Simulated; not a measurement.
Isolated molecules relaxed with PBE0-D4/def2-TZVP; ΔE leaves out vibrations. CCSD(T)/CBS adds triple-zeta CCSD(T) − MP2 to the extrapolated MP2 energy (def2 sets, frozen cores). This one scheme is used for every species. DFT in def2-TZVPP. B3LYP here is the variant with VWN-RPA as its local correlation; programs differ in this. Each species was taken in one conformer, which may not be the lowest.

Consider the substitution at a C–Al bond: `C#[C][AlH][CH2]C` + CH₃OH → `C#COC` + `C[CH2][AlH2]`.

`C#[C][AlH][CH2]C`:

```xyz
12

C    -2.124    1.970    0.989
C    -1.044    1.709    0.508
Al    0.654    1.256   -0.249
C     1.114   -0.624   -0.506
C     0.064   -1.648   -0.077
H    -3.074    2.205    1.413
H     1.635    2.436   -0.643
H     2.062   -0.803    0.018
H     1.368   -0.756   -1.567
H    -0.876   -1.512   -0.618
H    -0.174   -1.559    0.986
H     0.396   -2.675   -0.253
```

CH₃OH:

```xyz
6

C     0.131   -0.079   -0.322
O     0.133    0.063    1.080
H     1.115   -0.454   -0.606
H    -0.032    0.875   -0.839
H    -0.621   -0.799   -0.668
H    -0.725    0.395    1.354
```

`C#COC`:

```xyz
8

C    -0.165    2.064   -0.247
C    -0.096    1.002    0.307
O    -0.025   -0.126    0.930
C     0.104   -1.272    0.081
H    -0.227    3.011   -0.724
H    -0.761   -1.348   -0.580
H     0.151   -2.134    0.743
H     1.019   -1.198   -0.510
```

`C[CH2][AlH2]`:

Cartesian coordinates in Å:
```
C 0.151 0.414 -1.258
C -0.376 -0.496 -0.150
Al 0.154 -0.058 1.684
H -0.191 0.100 -2.249
H 1.244 0.429 -1.283
H -0.172 1.449 -1.118
H -0.075 -1.537 -0.335
H -1.474 -0.531 -0.172
H -0.365 -0.954 2.893
H 1.102 1.184 1.988
```

Question: Is it downhill or uphill in electronic energy at CCSD(T)/CBS, and by how much? (Estimate.)

Answer: Computed: Uphill: ΔE = +37.5 kcal/mol.

Question: What do these levels give: r2SCAN-D4, PBE0-D4, ωB97M-V, B2PLYP, PBE, B3LYP, CCSD/def2-TZVPP, CCSD(T)/def2-TZVPP, HF/def2-QZVPP, SCS-MP2/def2-QZVPP, MP2/CBS(def2), CCSD/CBS(def2)? (Best estimate.)

Answer: The calculation gave: r2SCAN-D4 34.0, PBE0-D4 32.6, ωB97M-V 34.6, B2PLYP 34.9, PBE 31.3, B3LYP 32.9, CCSD/def2-TZVPP 36.5, CCSD(T)/def2-TZVPP 36.6, HF/def2-QZVPP 34.5, SCS-MP2/def2-QZVPP 37.5, MP2/CBS(def2) 38.5, CCSD/CBS(def2) 37.4 kcal/mol.

Largest T1 diagnostic among the species: 0.012.

In def2-TZVPP, CCSD(T) changes the Hartree–Fock value by +2.1 kcal/mol (the triples alone add +0.1 kcal/mol) and MP2 changes it by +3.1 kcal/mol. From PBE to PBE0 (25 % exact exchange), in def2-TZVPP and without D4, ΔE moves by +1.1 kcal/mol.

Wall times of runs on species here (6 to 12 atoms): PBE0-D4/def2-TZVPP single point (4 runs), 1.2 to 3.8 s each on 2 to 4 threads; B97M-V/def2-TZVPP single point (3 runs), 4.3 to 8.5 s each on 2 threads; wB97M-V/def2-TZVPP single point (4 runs), 5 to 14 s each on 2 to 4 threads; PBE0-D4/def2-TZVP relaxation (4 runs), 6 to 50 s each on 2 to 4 threads; PBE0-D4/def2-TZVP vibrational analysis (2 runs), 29 to 58 s each on 2 threads; CCSD(T)/def2-QZVPP single point (2 runs), 71 to 87 s each on 2 threads, plus one NVIDIA H100 GPU for one of the runs. The processor was Arm Neoverse V1 (where recorded). Some hosts and some GPUs were shared, and the program was a development build.
